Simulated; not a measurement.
Input (SVWN5/def2-TZVP):

Input:
```yaml
crystal:
  periodic: [false, false, false]
  atoms:
    - {symbol: Ti, position_ang: [1.12684954, -0.41087601, 0.01085392]}
    - {symbol: O, position_ang: [2.11951871, -0.39208638, -1.26634104]}
    - {symbol: Br, position_ang: [-1.19276684, 0.34788467, 0.28262691]}
basis:
  gaussian:
    orbitals: def2-TZVP
hamiltonian:
  xc: {name: SVWN5}
magnetization: {spin_polarized: true, initial_magnetization: 1}
relax: {f_tol: 0.003, max_steps: 100}
```

Output:

```
Functional definition: SVWN5
integrals: 0.05 GiB planned
940 factors; their error is unknown
mean field: 0.43 GiB planned
mean field evaluation 1: about -95034.8873 eV, gradient 5.4e1 eV
mean field evaluation 2: about -94858.0023 eV, gradient 1.4e2 eV
mean field evaluation 4: about -95039.7360 eV, gradient 3.6e1 eV
mean field evaluation 8: about -95045.7175 eV, gradient 2.7e0 eV
mean field evaluation 16: about -95045.7187 eV, gradient 1.6e-3 eV
mean field evaluation 32: about -95045.7920 eV, gradient 4.1e-4 eV
mean field evaluation 64: about -95045.7187 eV, gradient 1.4e-3 eV
mean field evaluation 96: about -95045.7266 eV, gradient 3.7e0 eV
mean field -95045.79203266 eV, -3492.8684328485 hartree, gradient 9.0e-6 eV, S^2 0.756611; 8 other end points of the search recorded, 0 dependent functions left out
the calculation of the forces begins
reference -95045.79207496 eV, -3492.8684344031 hartree; 33, 32 occupied and 91, 92 virtual orbitals, 940 factors
relax step   1: F+E_penalty+E_count = -95045.79203266 eV  Δ(F+E_penalty+E_count) = +0.000e0 eV  max|allowed force component| = 7.108e-1 eV/Å  Δτ_max = 0.0000 Å  (342 SCF iters, accepted)
these checks for a lower state are left out or cut short: starts, cluster_reference, orbital_swaps, neighbouring_geometries, increment
integrals: 0.05 GiB planned
940 factors; their error is unknown
mean field: 0.44 GiB planned
mean field -95045.88251509 eV, -3492.8717580166 hartree, gradient 3.2e-6 eV, S^2 0.756835; 0 other end points of the search recorded, 0 dependent functions left out
the calculation of the forces begins
reference -95045.88255749 eV, -3492.8717595748 hartree; 33, 32 occupied and 91, 92 virtual orbitals, 940 factors
relax step   2: F+E_penalty+E_count = -95045.88251509 eV  Δ(F+E_penalty+E_count) = -9.048e-2 eV  max|allowed force component| = 1.592e0 eV/Å  Δτ_max = 0.1948 Å  (56 SCF iters, accepted)
these checks for a lower state are left out or cut short: starts, cluster_reference, orbital_swaps, neighbouring_geometries, increment
integrals: 0.05 GiB planned
940 factors; their error is unknown
mean field: 0.44 GiB planned
mean field evaluation 128: about -95045.9158 eV, gradient 1.5e-5 eV
mean field -95045.91582517 eV, -3492.8729821395 hartree, gradient 6.1e-6 eV, S^2 0.756016; 0 other end points of the search recorded, 0 dependent functions left out
the calculation of the forces begins
reference -95045.91586773 eV, -3492.8729837034 hartree; 33, 32 occupied and 91, 92 virtual orbitals, 940 factors
relax step   3: F+E_penalty+E_count = -95045.91582517 eV  Δ(F+E_penalty+E_count) = -3.331e-2 eV  max|allowed force component| = 7.253e-1 eV/Å  Δτ_max = 0.0251 Å  (43 SCF iters, accepted)
these checks for a lower state are left out or cut short: starts, cluster_reference, orbital_swaps, neighbouring_geometries, increment
integrals: 0.05 GiB planned
940 factors; their error is unknown
mean field: 0.44 GiB planned
mean field -95045.92647589 eV, -3492.8733735460 hartree, gradient 1.0e-5 eV, S^2 0.755661; 0 other end points of the search recorded, 0 dependent functions left out
the calculation of the forces begins
reference -95045.92651847 eV, -3492.8733751107 hartree; 33, 32 occupied and 91, 92 virtual orbitals, 940 factors
relax step   4: F+E_penalty+E_count = -95045.92647589 eV  Δ(F+E_penalty+E_count) = -1.065e-2 eV  max|allowed force component| = 1.730e-1 eV/Å  Δτ_max = 0.0289 Å  (40 SCF iters, accepted)
these checks for a lower state are left out or cut short: starts, cluster_reference, orbital_swaps, neighbouring_geometries, increment
integrals: 0.05 GiB planned
940 factors; their error is unknown
mean field: 0.44 GiB planned
mean field evaluation 160: about -95045.9273 eV, gradient 7.5e-6 eV
mean field -95045.92731773 eV, -3492.8734044833 hartree, gradient 7.5e-6 eV, S^2 0.755620; 0 other end points of the search recorded, 0 dependent functions left out
the calculation of the forces begins
reference -95045.92736030 eV, -3492.8734060477 hartree; 33, 32 occupied and 91, 92 virtual orbitals, 940 factors
relax step   5: F+E_penalty+E_count = -95045.92731773 eV  Δ(F+E_penalty+E_count) = -8.418e-4 eV  max|allowed force component| = 6.814e-3 eV/Å  Δτ_max = 0.0081 Å  (43 SCF iters, accepted)
these checks for a lower state are left out or cut short: starts, cluster_reference, orbital_swaps, neighbouring_geometries, increment
integrals: 0.05 GiB planned
940 factors; their error is unknown
mean field: 0.44 GiB planned
mean field -95045.92732036 eV, -3492.8734045799 hartree, gradient 9.7e-6 eV, S^2 0.755629; 0 other end points of the search recorded, 0 dependent functions left out
the calculation of the forces begins
reference -95045.92736293 eV, -3492.8734061443 hartree; 33, 32 occupied and 91, 92 virtual orbitals, 940 factors
relax step   6: F+E_penalty+E_count = -95045.92732036 eV  Δ(F+E_penalty+E_count) = -2.630e-6 eV  max|allowed force component| = 5.465e-3 eV/Å  Δτ_max = 0.0009 Å  (32 SCF iters, accepted)
these checks for a lower state are left out or cut short: starts, cluster_reference, orbital_swaps, neighbouring_geometries, increment
integrals: 0.05 GiB planned
940 factors; their error is unknown
mean field: 0.44 GiB planned
mean field -95045.92732178 eV, -3492.8734046319 hartree, gradient 2.9e-6 eV, S^2 0.755624; 0 other end points of the search recorded, 0 dependent functions left out
the calculation of the forces begins
reference -95045.92736435 eV, -3492.8734061963 hartree; 33, 32 occupied and 91, 92 virtual orbitals, 940 factors
relax step   7: F+E_penalty+E_count = -95045.92732178 eV  Δ(F+E_penalty+E_count) = -1.415e-6 eV  max|allowed force component| = 4.114e-6 eV/Å  Δτ_max = 0.0003 Å  (32 SCF iters, accepted)
integrals: 0.05 GiB planned
940 factors; their error is unknown
mean field: 0.44 GiB planned
mean field evaluation 192: about -95045.6873 eV, gradient 2.0e-1 eV
mean field -95045.92732178 eV, -3492.8734046319 hartree, gradient 2.9e-6 eV, S^2 0.755624; 6 other end points of the search recorded, 0 dependent functions left out
the calculation of the forces begins
reference -95045.92736435 eV, -3492.8734061963 hartree; 33, 32 occupied and 91, 92 virtual orbitals, 940 factors
Total energy: -95045.92736435 eV, -3492.8734061963 hartree
Atom 0 at     1.176266    -0.469661     0.149104 Å, force    -0.000004     0.000001     0.000001 eV/Å
Atom 1 at     1.900536    -0.312643    -1.267088 Å, force    -0.000000     0.000000    -0.000001 eV/Å
Atom 2 at    -1.023201     0.327226     0.145124 Å, force     0.000004    -0.000001    -0.000000 eV/Å
Dipole moment:     0.447913    -0.397287     0.795035 e Å
```

The spin state was set by rule; other spins were not relaxed.
